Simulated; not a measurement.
Reactions of CH$_{4}$F$_{2}$Ge (`[CH3][GeH]([F])[F]`).

Computed with an electronic-structure code on PBE0-D4/def2-TZVP structures; ΔE is electronic, products minus reactants. CCSD(T)/CBS adds triple-zeta CCSD(T) − MP2 to the extrapolated MP2 energy (def2 sets, frozen cores). This one scheme is used for every species. DFT in def2-TZVPP. For Br, Ge, Se outer-core shells are correlated without core-valence functions, which leaves a few kJ/mol of doubt a bond. Scalar relativity is left out up to krypton. Each species was taken in one conformer, which may not be the lowest.

| reaction | ωB97M-V (eV) |
| --- | --- |
| `[CH3][GeH]([F])[F]` + `NBBr` → `[F][GeH2][F]` + `CB(N)Br` | 0.00 |
| `[CH3][GeH]([F])[F]` + `[OH][GeH2][F]` → `[CH3][GeH]([OH])[F]` + `[F][GeH2][F]` | 0.03 |
| `[CH3][GeH]([F])[F]` + tert-butylamine → `[CH3][GeH]([F])[NH]C(C)(C)C` + H–F | 0.57 |
| `[CH3][GeH]([F])[F]` + fluoromethane → `[CH3][GeH]([F])[CH2]F` + H–F | 1.08 |
| `[CH3][GeH]([F])[F]` + `Br[SiH]1CCO1` → `[CH3][Ge]([F])([F])[Br]` + `C1C[SiH2]O1` | 0.28 |
| `[CH3][GeH]([F])[F]` + `C[B]([GeH3])[SeH]` → `[F][GeH]([F])[SeH]` + `C[B](C)[GeH3]` | 0.32 |
| `[CH3][GeH]([F])[F]` + `C[SiH]([GeH3])C#N` → `[CH3][Ge]([F])([F])[C]#N` + `C[SiH2][GeH3]` | 0.35 |
| `[CH3][GeH]([F])[F]` + `C#C[SiH2]N` → `C#[C][GeH]([CH3])[F]` + `N[SiH2]F` | -0.60 |
| `[CH3][GeH]([F])[F]` + ethanol → `CCOC` + `[F][GeH2][F]` | 0.89 |
| `[CH3][GeH]([F])[F]` + H₂O → `[OH][GeH]([F])[F]` + CH₄ | -0.52 |

Task: Give the CCSD(T)/CBS values in the same order. (Best estimate.)

Result: Computed: 0.05, 0.03, 0.46, 1.03, 0.30, 0.43, 0.36, -0.63, 0.95, -0.46 eV.

Largest T1 diagnostic: 0.013, for `[CH3][Ge]([F])([F])[C]#N`.

Wall times of runs on species here (2 to 22 atoms): PBE0-D4/def2-TZVPP single point (28 runs), 0.15 to 6.5 s each on 2 to 6 threads, plus one NVIDIA H100 GPU for one of the runs; PBE0-D4/def2-TZVP vibrational analysis (24 runs), 0.8 s to 5.5 min each on 2 to 4 threads. They ran on various AMD EPYC, Arm Neoverse and Intel Xeon processors (where recorded). Some hosts and some GPUs were shared with other jobs. The program was a development build.
